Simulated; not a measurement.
Computed with an electronic-structure code on PBE0-D4/def2-TZVP structures; ΔE is electronic, products minus reactants. CBS: MP2 limit from def2 TZ/QZ plus the TZ coupled-cluster correction, frozen cores. This one scheme is used for every species. DFT in def2-TZVPP. B3LYP here is the variant with VWN-RPA as its local correlation; programs differ in this. HSE06 is defined as in plane-wave codes. One conformer a species, not always the lowest.

`BC(C)C=O` + H₂ → `BCC=O` + CH₄  (hydrogenolysis of a C–C bond)

| level | ΔE (kcal/mol) | difference from CCSD(T)/CBS |
| --- | --- | --- |
| LDA (SPW92) | -9.7 | 8.0 |
| PBE-D4 | -14.7 | 3.0 |
| revPBE-D4 | -13.9 | 3.8 |
| BLYP-D4 | -18.8 | -1.1 |
| r2SCAN-D4 | -16.5 | 1.2 |
| B97M-V | -19.4 | -1.7 |
| PBE0-D4 | -16.1 | 1.6 |
| r2SCANh-D4 | -16.8 | 0.9 |
| HSE06-D4 | -16.1 | 1.6 |
| BHLYP-D4 | -21.9 | -4.2 |
| CAM-B3LYP-D4 | -19.8 | -2.1 |
| ωB97M-V | -17.2 | 0.5 |
| B2PLYP | -20.3 | -2.6 |
| PBE-QIDH | -16.8 | 0.9 |
| PBE | -16.3 | 1.4 |
| revPBE | -18.9 | -1.2 |
| BLYP | -22.4 | -4.7 |
| r2SCAN | -16.9 | 0.8 |
| PBE0 | -17.5 | 0.2 |
| B3LYP | -22.3 | -4.6 |
| r2SCANh | -17.2 | 0.5 |
| r2SCAN0 | -17.7 | 0.0 |
| HSE06 | -17.4 | 0.3 |
| BHLYP | -23.8 | -6.1 |
| LC-ωPBE | -17.6 | 0.1 |
| RPA@PBE/def2-TZVPP | -18.0 | -0.3 |
| HF/def2-SVP | -29.5 | -11.8 |
| MP2/def2-SVP | -15.5 | 2.2 |
| CCSD/def2-SVP | -19.4 | -1.7 |
| CCSD(T)/def2-SVP | -17.6 | 0.1 |
| HF/def2-TZVPP | -30.3 | -12.6 |
| MP2/def2-TZVPP | -15.6 | 2.1 |
| SCS-MP2/def2-TZVPP | -18.7 | -1.0 |
| CCSD/def2-TZVPP | -20.1 | -2.4 |
| HF/def2-QZVPP | -30.3 | -12.6 |
| MP2/def2-QZVPP | -15.5 | 2.2 |
| SCS-MP2/def2-QZVPP | -18.7 | -1.0 |
| HF/CBS(def2) | -30.3 | -12.6 |
| MP2/CBS(def2) | -15.4 | 2.3 |
| CCSD/CBS(def2) | -19.9 | -2.2 |
| CCSD(T)/CBS | -17.7 | 0 |

Largest T1 diagnostic among the species: 0.014.

From PBE to PBE0 (25 % exact exchange), in def2-TZVPP and without D4, ΔE moves by −1.2 kcal/mol. In def2-TZVPP, CCSD(T) changes the Hartree–Fock value by +12.4 kcal/mol (the triples alone add +2.2 kcal/mol) and MP2 changes it by +14.7 kcal/mol.

CCSD(T)/CBS has its own doubt, a few kJ/mol and more with outer-core shells, so smaller differences from it don't rank the levels.

Wall times of runs on species here (2 to 12 atoms): BLYP-D4/def2-TZVPP single point (4 runs), 0.1 to 2.1 s each; BHLYP-D4/def2-TZVPP single point (4 runs), 0.1 to 2.7 s each; B3LYP-D4/def2-TZVPP single point (4 runs), 0.1 to 4.1 s each; r2SCAN-D4/def2-TZVPP single point (4 runs), 0.2 to 4.9 s each; PBE0-D4/def2-TZVP relaxation (4 runs), 0.15 to 90 s each; PBE0-D4/def2-TZVP vibrational analysis (4 runs), 0.15 s to 2.3 min each. They ran on 2 to 4 threads of Arm Neoverse V1 or Arm Neoverse V2 (where recorded). Some hosts were shared, and the program was a development build.
